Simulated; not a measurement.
Species: the germanium ion Ge+. Configuration: [Ar] 3d10 4s2 4p1. All-electron calculation, Dirac Kohn-Sham, PBE, spin-unpolarised, spherical densities, point nucleus; open shells are shared between the two j in proportion to 2j + 1. Program: a radial shooting solver on a logarithmic mesh with Libxc functionals.

Radial electron density D(r) = 4 pi r^2 rho(r):

r (bohr),D(r) (e/bohr)
0.002364,1.593
0.003103,2.579
0.004105,4.169
0.005388,6.518
0.007073,9.932
0.009284,14.64
0.01219,20.65
0.01612,27.73
0.02116,34.28
0.02778,38.66
0.03646,39.18
0.04786,35.94
0.06332,32.18
0.08312,33.23
0.1091,40.07
0.1432,45.69
0.188,41.19
0.2487,28.72
0.3264,22.74
0.4285,26.66
0.5624,28.24
0.7382,20.53
0.969,10.45
1.282,4.552
1.683,2.544
2.209,1.582
2.899,0.7540
3.806,0.2329
5.035,0.04078
6.609,0.003858
8.675,0.0001524

D(r) has 3 maxima, at r = 0.0329, 0.148, 0.515 bohr, and minima at 0.0697, 0.326 bohr, inside which lie 2.10, 10.97 electrons.

The run behind this took 0.12 s of wall time on one thread (processor not recorded).
